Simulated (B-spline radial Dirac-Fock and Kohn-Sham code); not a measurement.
## Pa⁺: scattering cross sections and density moments

System: the Pa⁺ ion, configuration 1s2 2s2 2p6 3s2 3p6 3d10 4s2 4p6 4d10 4f14 5s2 5p6 5d10 5f3 6s2 6p6 7s1 (not the ground configuration).

These are calculated numbers from a radial B-spline solver; the model is Dirac-Fock densities.

| Quantity | Value |
| --- | --- |
| Sum of ⟨r⟩ | 53.24 bohr |
| Sum of ⟨r²⟩ | 79.52 bohr² |
| Sum of ⟨1/r⟩ | 771.10 per bohr |
| Langevin diamagnetic susceptibility | -63.0 × 10⁻⁶ cm³/mol |
| Lamb shielding (α²/3)Σ⟨1/r⟩ | 13690 ppm |

Coherent scattering is the Thomson cross section weighted by f₀², without anomalous dispersion; incoherent scattering is Klein-Nishina weighted by S. The Lamb formula is the non-relativistic shielding expression. Electron correlation is left out.

```
hν (keV)  coherent (b)  incoherent (b)  incoherent per electron (b)
       2          4743           3.527                       0.0392
       5          3418           9.478                        0.105
  8.0478          2528           14.11                        0.157
 17.4793          1215           23.65                        0.263
      30         609.6           30.10                        0.334
     200         28.88           33.55                        0.373
     500         5.357           25.28                        0.281
    1000         1.414           18.78                        0.209
```

Incoherent scattering overtakes coherent scattering between 30 and 200 keV.
